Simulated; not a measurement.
Reaction (formal exchange of groups at the Al–C bond): `F[CH2][AlH][I]` + `CC` → `C[CH2][AlH][I]` + `CF`

Program: an electronic-structure code. Geometries: PBE0-D4/def2-TZVP. ΔE: electronic, gas phase. CCSD(T)/CBS is the MP2 limit (def2-TZVPP, def2-QZVPP) plus CCSD(T) − MP2 in def2-TZVPP, frozen cores. This one scheme is used for every species. Functionals use def2-TZVPP. B3LYP here is the variant with VWN-RPA as its local correlation; programs differ in this. def2 core potentials past Kr. For I outer-core shells are correlated without core-valence functions, which leaves a few kJ/mol of doubt a bond. Each species was taken in one conformer, which may not be the lowest.

`F[CH2][AlH][I]`:

Z-matrix (Å, degrees):
```
C
Al 1 1.978
F 1 1.390 2 113.3
H 1 1.099 2 110.6 3 -121.5
H 1 1.099 2 110.6 3 121.5
I 2 2.463 1 119.5 3 -0.4
H 2 1.580 1 120.8 3 179.6
```

`CC`:

Z-matrix (Å, degrees):
```
C
C 1 1.519
H 1 1.093 2 111.4
H 1 1.093 2 111.4 3 120.0
H 1 1.093 2 111.4 3 -120.0
H 2 1.093 1 111.4 3 180.0
H 2 1.093 1 111.4 3 -60.0
H 2 1.093 1 111.4 3 60.0
```

`C[CH2][AlH][I]`:

Cartesian coordinates in Å:
```
C 0.434 -0.561 1.120
C -0.340 0.525 0.379
Al -0.378 0.436 -1.569
I 0.857 -1.383 -2.725
H 1.485 -0.581 0.824
H 0.401 -0.414 2.204
H 0.032 -1.555 0.912
H -1.387 0.550 0.710
H 0.049 1.520 0.633
H -1.154 1.463 -2.488
```

`CF`:

Cartesian coordinates in Å:
```
C 0.000 0.027 0.055
F 0.003 -0.572 -1.184
H 0.991 -0.074 0.503
H -0.744 -0.464 0.686
H -0.250 1.084 -0.060
```

```json
{"level": "r2SCAN-D4", "ΔE (kcal/mol)": "-3.3", "difference from CCSD(T)/CBS": "1.0"}
{"level": "B3LYP-D4", "ΔE (kcal/mol)": "-3.1", "difference from CCSD(T)/CBS": "1.2"}
{"level": "B2PLYP", "ΔE (kcal/mol)": "-3.3", "difference from CCSD(T)/CBS": "1.0"}
{"level": "r2SCAN", "ΔE (kcal/mol)": "-3.2", "difference from CCSD(T)/CBS": "1.1"}
{"level": "PBE0", "ΔE (kcal/mol)": "-3.2", "difference from CCSD(T)/CBS": "1.1"}
{"level": "B3LYP", "ΔE (kcal/mol)": "-2.3", "difference from CCSD(T)/CBS": "2.0"}
{"level": "MP2/def2-TZVPP", "ΔE (kcal/mol)": "-5.2", "difference from CCSD(T)/CBS": "-0.9"}
{"level": "CCSD/def2-TZVPP", "ΔE (kcal/mol)": "-4.2", "difference from CCSD(T)/CBS": "0.1"}
{"level": "HF/def2-QZVPP", "ΔE (kcal/mol)": "-3.4", "difference from CCSD(T)/CBS": "0.9"}
{"level": "CCSD/CBS(def2)", "ΔE (kcal/mol)": "-4.1", "difference from CCSD(T)/CBS": "0.2"}
{"level": "CCSD(T)/CBS", "ΔE (kcal/mol)": "-4.3", "difference from CCSD(T)/CBS": "0"}
```

Largest T1 diagnostic among the species: 0.010.

In def2-TZVPP, CCSD(T) changes the Hartree–Fock value by −0.9 kcal/mol (the triples alone add −0.2 kcal/mol) and MP2 changes it by −1.7 kcal/mol. From PBE to PBE0 (25 % exact exchange), in def2-TZVPP and without D4, ΔE moves by −0.8 kcal/mol. The D4 term adds −0.9 kcal/mol with B3LYP and −0.5 kcal/mol with PBE0; it sums over pairs of atoms, weighted by their polarisabilities, and B3LYP, whose exchange is more repulsive, gets the larger term.

CCSD(T)/CBS has its own doubt, a few kJ/mol and more with outer-core shells, so smaller differences from it don't rank the levels.

Wall-clock times of runs on species here (5 to 10 atoms): PBE0-D4/def2-TZVPP single point (4 runs), 0.55 to 3.2 s each on 2 to 4 threads; B3LYP-D4/def2-TZVPP single point (4 runs), 0.8 to 4.7 s each on 2 to 4 threads; PBE0-D4/def2-TZVP relaxation (4 runs), 2.7 to 22 s each on 2 to 4 threads; MP2/def2-QZVPP single point (2 runs), 15 to 23 s each on 2 to 4 threads; CCSD(T)/def2-TZVPP single point (4 runs), 1.5 s to 3 min each on 2 to 4 threads; CCSD(T)/def2-QZVPP single point (2 runs), 16 s to 4.8 min each on 2 threads. They ran on Arm Neoverse V1 or Arm Neoverse V2 (where recorded). Some hosts were shared, and the program was a development build.
